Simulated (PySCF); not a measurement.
# Deuteron quadrupole couplings in (H2In-mu-OMe)2

Compound: (H2In-mu-OMe)2, C2H10In2O2.
Cartesian coordinates in Å at the PBE0-D3(BJ)/def2-SVP level; atoms count from 1:
```
atom  x, y, z in Å
In1    1.3140   -0.5108    1.0676
H2     2.0324    1.0305    1.3539
H3     1.6448   -2.1181    1.5734
O4    -0.8362   -0.2301    1.1351
C5    -1.4816    0.6824    1.9809
In6   -1.3812   -0.5809   -0.9359
H7    -1.9214   -2.2047   -1.0652
H8    -1.8963    0.9373   -1.5723
O9     0.7868   -0.5856   -1.0364
C10    1.5181    0.0387   -2.0567
H11   -2.0309    0.1631    2.7873
H12   -2.2081    1.3056    1.4279
H13   -0.7633    1.3754    2.4567
H14    1.9339   -0.7026   -2.7629
H15    2.3628    0.6240   -1.6500
H16    0.8918    0.7420   -2.6369
```

Level: PBE0/pcSseg-1 (def2-TZVP on In) (PySCF, non-relativistic but for the core potentials past Kr); Q(2H) = 0.00286 b; rigid geometry, the same for H and D, with no vibrational averaging.

**Question.** Tabulate Vzz, the asymmetry η and χzz = 234.96 MHz × Q × Vzz for every hydrogen position.

**Answer.** 
| atom | bonded to | bond length (Å) | Vzz (au) | η | χzz (kHz) |
| --- | --- | --- | --- | --- | --- |
| H2 | In1 | 1.724 | 0.0934 | 0.05 | 63 |
| H3 | In1 | 1.717 | 0.0958 | 0.03 | 64 |
| H7 | In6 | 1.716 | 0.0962 | 0.03 | 65 |
| H8 | In6 | 1.725 | 0.0932 | 0.04 | 63 |
| H11 | C5 | 1.105 | 0.2778 | 0.06 | 187 |
| H12 | C5 | 1.105 | 0.2757 | 0.09 | 185 |
| H13 | C5 | 1.106 | 0.2750 | 0.09 | 185 |
| H14 | C10 | 1.105 | 0.2782 | 0.06 | 187 |
| H15 | C10 | 1.105 | 0.2763 | 0.10 | 186 |
| H16 | C10 | 1.106 | 0.2740 | 0.09 | 184 |

**Question.** Average by the element that carries the hydrogen.

**Answer.** on In: 64 kHz over 4 positions, mean bond length 1.721 Å; on C: 186 kHz over 6 positions, mean bond length 1.105 Å.

**Question.** A static deuteron (I = 1) shows a doublet split by (3/2)χ, (3/4)χ(1 + η) and (3/4)χ(1 − η) with the field along z, y and x of the gradient. What are these for H7?

**Answer.** With |χ| = 64.6 kHz and η = 0.031: 97, 50 and 47 kHz, to first order and without motion.

One conformer (not necessarily the lowest) at the PBE0-D3(BJ)/def2-SVP geometry, without solvent, vibrations or thermal averaging. Atoms past krypton carry effective core potentials; spin–orbit coupling is left out. With a basis this small, the couplings can be 20 % off.

The PBE0/pcSseg-1 In:def2-TZVP NMR shielding run behind this (16 atoms in its input) needed 44 s of wall time on one thread of Arm Neoverse V1, with a peak memory of 1.1 GiB. The host was shared, so the time is rough.
